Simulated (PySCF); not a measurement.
Isomers of C6H7F. Computed with PySCF 2.14.0, density-fitted response routines, TDDFT wB97X-D/def2-SVPD, vertical, gas phase, core orbitals frozen in the response. Geometries: GFN2-xTB; one conformer of each isolated species. Triplets are in the Tamm–Dancoff approximation.

A. `C=C(C)[C@@H]1C=C1F`
B. `CC1(F)C=CC=C1`
C. `C(C)/C=C(\C#C)F`

Lowest singlet levels (six at most, fewer where fewer were computed) with oscillator strengths:

1. 274 nm (f 0.044); 189 nm (f 0.001); 185 nm (f 0.041); 180 nm (f 0.001); 170 nm (f 0.000); 161 nm (f 0.058); T1 2.76 eV
2. 196 nm (f 0.010); 191 nm (f 0.025); 187 nm (f 0.182); 177 nm (f 0.100); 176 nm (f 0.023); 168 nm (f 0.034); T1 4.26 eV
3. 218 nm (f 0.089); 217 nm (f 0.241); 204 nm (f 0.000); 173 nm (f 0.082); 172 nm (f 0.151); 160 nm (f 0.007); T1 3.56 eV

**Question.** Match each spectrum to its molecule.

**Answer.** 1 = B, 2 = A, 3 = C.
- A: S1 at 6.32 eV, HOMO→LUMO+1 (74%); Löwdin shares by element: HOMO carbon 78% or more (atoms not listed hold the other 22%); LUMO carbon 68% or more (atoms not listed hold the other 31%); HOMO -8.80 and LUMO 1.86 eV.
- B: S1 at 4.53 eV, HOMO→LUMO (98%); Löwdin shares by element: HOMO carbon 86% or more; LUMO carbon 74% or more (atoms not listed hold the other 26%); HOMO -8.51 and LUMO 0.43 eV; point group Cs, 1 of its 6 listed states under f = 0.0005.
- C: S1 at 5.68 eV, HOMO→LUMO+1 (62%), HOMO→LUMO (24%); Löwdin shares by element: HOMO carbon 78% or more (atoms not listed hold the other 22%); LUMO carbon 78% or more (atoms not listed hold the other 22%); HOMO -8.82 and LUMO 0.82 eV.

Timing: 3 timed runs behind this (TDDFT wB97X-D/def2-SVPD; inputs of 14 atoms) needed 34 to 58 s of wall time each, on one thread of various Arm Neoverse processors. The hosts were shared, so the times are rough.
